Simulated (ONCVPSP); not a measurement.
**Building the ONCV potential for In (LDA (Perdew-Wang 92), scalar-relativistic).**

The input file (ONCVPSP 4.0.1):

```
# ATOM AND REFERENCE CONFIGURATION
# atsym  z   nc   nv     iexc    psfile
  In 49.00    8    3  -001012      upf
#
#   n    l    f
    1    0    2.00
    2    0    2.00
    2    1    6.00
    3    0    2.00
    3    1    6.00
    3    2   10.00
    4    0    2.00
    4    1    6.00
    4    2   10.00
    5    0    2.00
    5    1    1.00
#
# PSEUDOPOTENTIAL AND OPTIMIZATION
# lmax
    2
#
#   l,   rc,      ep,       ncon, nbas, qcut
    0    1.60    0.00    4    9    4.60
    1    2.25    0.00    4    7    3.20
    2    1.50    0.00    3    7   11.70
#
# LOCAL POTENTIAL
# lloc, lpopt,  rc(5),   dvloc0
    4    5    1.00    4.00
#
# VANDERBILT-KLEINMAN-BYLANDER PROJECTORs
# l, nproj, debl
    0    2    0.30
    1    2    1.70
    2    2    2.30
#
# MODEL CORE CHARGE
# icmod, fcfact, rcfact
    3    2.25    1.00
#
# LOG DERIVATIVE ANALYSIS
# epsh1, epsh2, depsh
   -2.00    5.00    0.02
#
# OUTPUT GRID
# rlmax, drl
    6.00    0.01
#
# TEST CONFIGURATIONS
# ncnf
    4
# nvcnf
#   n    l    f
    3
    4    2   10.00
    5    0    2.00
    5    1    0.00
#
    3
    4    2   10.00
    5    0    1.00
    5    1    0.00
#
    3
    4    2   10.00
    5    0    0.00
    5    1    0.00
#
    3
    4    2    9.00
    5    0    2.00
    5    1    2.00
#
```

Command:

```bash
oncvpsp.x < In.dat > In.out
```

Output (shortened: citation, most of the input echo, consistency checks and plot data are left out):

```
ONCVPSP  (Optimized Norm-Conservinng Vanderbilt PSeudopotential)
scalar-relativistic version 4.0.1

#   n    l    f        energy (Ha)
    1    0    2.00    -1.0187332E+03
    2    0    2.00    -1.5256709E+02
    2    1    6.00    -1.3702277E+02
    3    0    2.00    -2.8931181E+01
    3    1    6.00    -2.3840476E+01
    3    2   10.00    -1.5912643E+01
    4    0    2.00    -4.3903327E+00
    4    1    6.00    -2.8683547E+00
    4    2   10.00    -6.8785574E-01
    5    0    2.00    -3.1170944E-01
    5    1    1.00    -9.9150108E-02

Reference configufation results
  iterations    23
  all-electron total energy (Ha)   -5.87644709D+03

Begin loop to  construct optimized pseudo wave functions
and semi-local pseudopoentials for all angular momenta

WARNING wellstate: negative energy specified for n= 6 l=  0
WARNING scattering state with energy  0.25000000
WARNING will be used for the first projector

   Wellstate for l =  0  n =  6
     eigenvalue =   0.2500
     asymptotic potential =   0.7500
     half-point radius =  6.5266

Calculating optimized projector #   1

 for l=   0

    Fraction of norm inside rc  0.117024
    Optimizing pswf for qcut=   4.60 a_B^-1,  ecut=  10.59 Ha

optimize: ERROR ps0norm > uunorm, code will stop
```

The run stopped because the continuity conditions at rc already need more norm inside rc than the all-electron wave has, so norm conservation cannot be met.

The run took about 0.4 s on one core of a shared server CPU.
